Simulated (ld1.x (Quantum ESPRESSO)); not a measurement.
Scattering properties, PAW potential for manganese (Mn)

- Element: manganese (Mn)
- Generator: ld1.x (Quantum ESPRESSO) 7.5
- Type: PAW
- Functional: BP86
- Relativity: scalar-relativistic
- Frozen core: [Ne] 3s2
- Valence charge: 13
- Reference configuration: 3p6 3d6 4s1 4p0
- Partial waves: 4s (bound): rcut 2.05, rcutus 2.75 bohr; 4s channel at 4.8 Ry: rcut 2.05, rcutus 2.75 bohr; 3p (bound): rcut 1.25, rcutus 1.55 bohr; 4p (bound, empty): rcut 1.25, rcutus 1.55 bohr; 3d (bound): rcut 1.25, rcutus 1.35 bohr; 3d channel at 0.35 Ry: rcut 1.25, rcutus 1.35 bohr
- Local potential: all-electron potential smoothed inside 1.05 bohr (lloc = -1)
- Core correction: Bessel-smoothed model core inside 1.05 bohr
- Augmentation charge: PSQ, radius 1.15 bohr

The phase is arctan(r·u′/u) with u = r·R(r), unwrapped; energies in Ry, scanned from -6 to 5 Ry. A pole is an energy at which the radial function vanishes at the test radius. The pseudo phase is shifted by a multiple of π to meet the all-electron one at the reference energy, and phase errors are pseudo minus all-electron; the curves can meet again beyond the range given. Levels narrower than the energy grid can be missing from the lists of poles.

| channel | radius (bohr) | reference energy (Ry) | poles, all-electron | poles, pseudo | unbroken range about the reference energy with phases within 0.05 rad | phase error 1 Ry above the reference energy (rad) |
| --- | --- | --- | --- | --- | --- | --- |
| s | 3.00 | -0.32 | 0.92 | 0.93 | the whole range | +0.000 |
| p | 3.00 | -0.07 | -3.71, 1.73 | -3.71, 1.69 | -5.5 to 3.1 | -0.003 |
| d | 3.00 | -0.26 | -0.15, 3.20 | -0.15, 3.19 | the whole range | -0.000 |

The ghost test of this file was not conclusive. Its overlap operator is not positive definite in a basis up to 400 Ry (lowest eigenvalue s -0.21, p -1.03), so the file is unfit for use: the generalised eigenproblem breaks down once the basis is large enough, and its test numbers describe a broken file.

Phases in the d channel:

| E (Ry) | all-electron | pseudo |
| --- | --- | --- |
| -6.00 | 1.437 | 1.437 |
| -5.48 | 1.431 | 1.431 |
| -4.96 | 1.424 | 1.424 |
| -4.44 | 1.416 | 1.416 |
| -3.92 | 1.406 | 1.406 |
| -3.40 | 1.395 | 1.395 |
| -2.88 | 1.380 | 1.380 |
| -2.36 | 1.361 | 1.361 |
| -1.84 | 1.335 | 1.335 |
| -1.32 | 1.293 | 1.293 |
| -0.80 | 1.205 | 1.205 |
| -0.28 | -0.762 | -0.762 |
| 0.24 | -1.890 | -1.890 |
| 0.76 | -2.198 | -2.198 |
| 1.28 | -3.250 | -3.250 |
| 1.80 | -4.280 | -4.280 |
| 2.32 | -4.547 | -4.547 |
| 2.84 | -4.661 | -4.661 |
| 3.36 | -4.733 | -4.734 |
| 3.88 | -4.796 | -4.797 |
| 4.40 | -4.870 | -4.872 |
| 4.92 | -4.996 | -5.001 |

Time and hardware: the run behind this took 1.6 s on one thread (processor not recorded).
